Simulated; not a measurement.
Ideal-gas functions of AlH$_{5}$O$_{2}$Si, SMILES `O[SiH2][O][AlH2]` at 800 K and 1 bar, from a frequency run at PBE0-D4/def2-TZVP.

Molar mass 92.11 g/mol, point group C1 (symmetry number 1), electronic degeneracy 1, moments of inertia 34.487, 250.914, 276.226 u Å². Harmonic wavenumbers (cm⁻¹, unscaled): 26, 55, 83, 230, 331, 546, 558, 620, 648, 775, 791, 851, 905, 954, 976, 1144, 1947, 1956, 2209, 2253, 3928.

Use S(trans) = R[1.5 ln M + 2.5 ln T − 1.1517]; rotational temperatures θ = 24.2544 K / I; S(rot) = R[ln(√π/σ · √(T³/θAθBθC)) + 1.5]; for each mode x = 1.438777 ν̃/T, S = R[x/(eˣ − 1) − ln(1 − e⁻ˣ)] and H = RT x/(eˣ − 1); 1 cm⁻¹ = 0.0119627 kJ/mol; R = 8.31446 J/(mol·K).

Task: By hand: the entropy, in J/(mol·K).

Result: Translation 185.8. Rotation: θ = 0.7033, 0.0967, 0.0878 K, giving 121.9. Vibration, mode by mode: 33.78, 27.55, 24.14, 15.71, 12.75, 8.79, 8.63, 7.83, 7.50, 6.20, 6.05, 5.54, 5.13, 4.78, 4.63, 3.64, 1.16, 1.14, 0.79, 0.74, 0.06, in all 186.5. Electronic 0.0. Sum 494.2 J/(mol·K).

Task: By hand: H − E and G − E in kJ/mol, counted from the electronic energy.

Result: Zero-point energy ½ × 21786 × 0.0119627 = 130.3; thermal vibration 65.1; translation, rotation and pV give 4 RT = 26.6. H − E = 222.0 kJ/mol, and G − E = 222.0 − 800 × 494.2/1000 = -173.4 kJ/mol.

Vibration gives 38 % of the entropy, 85.5 J/(mol·K) of it from the modes under 150 cm⁻¹: soft modes count most, and the harmonic formula is weakest for them. The sum counts one conformer and one mirror image; others add a mixing term.

Wall-clock times of runs on this molecule (9 atoms): PBE0-D4/def2-TZVP relaxation, 75 s; PBE0-D4/def2-TZVP vibrational analysis, 2.1 min. They ran on 2 threads of Arm Neoverse V1. The hosts were shared with other jobs. The program was a development build.
